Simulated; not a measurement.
Reactions of AlGeH$_{8}$NSi (`[AlH2][NH][SiH2][GeH3]`).

Isolated molecules relaxed with PBE0-D4/def2-TZVP; ΔE leaves out vibrations. CBS: MP2 limit from def2 TZ/QZ plus the TZ coupled-cluster correction, frozen cores. This one scheme is used for every species. DFT in def2-TZVPP. For Ge outer-core shells are correlated without core-valence functions, which leaves a few kJ/mol of doubt a bond. Scalar relativity is left out up to krypton. One conformer a species, not always the lowest. Close contacts that the SMILES don't draw, and that count in the energies: Al···F 2.01 Å in `FC[SiH2][NH][AlH2]`.

| reaction | ωB97X-V (kJ/mol) |
| --- | --- |
| `[AlH2][NH][SiH2][GeH3]` + HCl → `[AlH2][Cl]` + `N[SiH2][GeH3]` | -61 |
| `[AlH2][NH][SiH2][GeH3]` + `BN` → `B[NH][GeH3]` + `[AlH2][NH][SiH3]` | 15 |
| `[AlH2][NH][SiH2][GeH3]` + `NCS` → `SC[NH][GeH3]` + `[AlH2][NH][SiH3]` | 2 |
| `[AlH2][NH][SiH2][GeH3]` + `C=CC(C)=N` → `C=[C]([AlH2])C(C)=N` + `N[SiH2][GeH3]` | 102 |
| `[AlH2][NH][SiH2][GeH3]` + `CF` → `FC[SiH2][NH][AlH2]` + GeH₄ | 3 |
| `[AlH2][NH][SiH2][GeH3]` + `F[SiH]1CN1` → `F[SiH2][NH][AlH2]` + `[GeH3][SiH]1CN1` | -21 |
| `[AlH2][NH][SiH2][GeH3]` + `CO[SiH2]O[SiH3]` → `CO[SiH2][GeH3]` + `[AlH2][NH][SiH2]O[SiH3]` | 6 |
| `[AlH2][NH][SiH2][GeH3]` + `CB(Cl)Cl` → `ClB(Cl)[SiH2][GeH3]` + `C[NH][AlH2]` | 152 |
| `[AlH2][NH][SiH2][GeH3]` + `C[SiH](F)CF` → `C[SiH](F)[GeH3]` + `FC[SiH2][NH][AlH2]` | -17 |
| `[AlH2][NH][SiH2][GeH3]` + `N[SiH](F)Cl` → `F[SiH](Cl)[NH][GeH3]` + `[AlH2][NH][SiH3]` | 2 |

Q: Give the CCSD(T)/CBS values in the same order. (An estimate is asked.)

A: Computed: -57, 15, 3, 106, 7, -25, 7, 155, -18, 3 kJ/mol.

Largest T1 diagnostic: 0.013, for `ClB(Cl)[SiH2][GeH3]`.

Wall-clock times of runs on species here (2 to 14 atoms): PBE0-D4/def2-TZVPP single point (27 runs), 0.2 to 13 s each on 2 to 4 threads, plus one NVIDIA H100 GPU for one of the runs; PBE0-D4/def2-TZVP vibrational analysis (19 runs), 1.5 s to 3.3 min each on 2 to 4 threads. They ran on various AMD EPYC, Arm Neoverse and Intel Xeon processors (where recorded). Some hosts and some GPUs were shared, so the times are rough. The program was a development build.
